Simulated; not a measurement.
Consider the cleavage of the Si–B bond: `CB[SiH](C)Cl` + `N=C=O` → `C[SiH](Cl)N=C=O` + `BC`.

Computed with an electronic-structure code on PBE0-D4/def2-TZVP structures; ΔE is electronic, products minus reactants. CBS: MP2 limit from def2 TZ/QZ plus the TZ coupled-cluster correction, frozen cores. This one scheme is used for every species. Functionals use def2-TZVPP. HSE06 is defined as in plane-wave codes. Each species was taken in one conformer, which may not be the lowest.

Question: Is it downhill or uphill in electronic energy at CCSD(T)/CBS, and by how much? (Best estimate.)

Answer: the program gave: Downhill: ΔE = -117.8 kJ/mol.

Question: What do these levels give: LDA (SPW92), PBE-D4, BLYP-D4, r2SCANh-D4, HSE06-D4, CAM-B3LYP-D4, CAM-B3LYP, RPA@PBE/def2-TZVPP, CCSD/def2-SVP, MP2/def2-TZVPP, SCS-MP2/def2-TZVPP, MP2/def2-QZVPP? (Best estimate.)

Answer: The calculation gave: LDA (SPW92) -98.3, PBE-D4 -97.0, BLYP-D4 -110.5, r2SCANh-D4 -115.4, HSE06-D4 -106.6, CAM-B3LYP-D4 -122.6, CAM-B3LYP -123.9, RPA@PBE/def2-TZVPP -114.3, CCSD/def2-SVP -116.4, MP2/def2-TZVPP -127.6, SCS-MP2/def2-TZVPP -128.9, MP2/def2-QZVPP -128.1 kJ/mol.

Question: What do rigid-rotor, harmonic-oscillator terms from PBE0-D4/def2-TZVP frequencies (298.15 K, 1 bar) make of the CCSD(T)/CBS value? (Best estimate.)

Answer: Computed: ΔZPE = -0.1 kJ/mol, ΔH = -118.3 kJ/mol, ΔS = 8 J/(mol·K), ΔG = -120.7 kJ/mol. Modes under 50 cm⁻¹ make the entropy rough.

Largest T1 diagnostic among the species: 0.018.

From BLYP to BHLYP (50 % exact exchange), in def2-TZVPP and without D4, ΔE moves by −18.2 kJ/mol. Leaving LDA and LC-ωPBE aside and taking each functional with its dispersion term where it has one, the values, not all of them listed here, spread over 31.4 kJ/mol, from BHLYP-D4 to PBE-D4.

Wall times of runs on species here (4 to 13 atoms): PBE0-D4/def2-TZVPP single point (4 runs), 1.1 to 3.5 s each on 2 to 4 threads; CAM-B3LYP-D4/def2-TZVPP single point (4 runs), 1.2 to 4.3 s each on 2 to 4 threads; HSE06-D4/def2-TZVPP single point, 4 s on 4 threads; PBE0-D4/def2-TZVP vibrational analysis (4 runs), 16 s to 2.9 min each on 2 to 4 threads. The processor was AMD EPYC 9R45 (where recorded). Some hosts were shared, and the program was a development build.
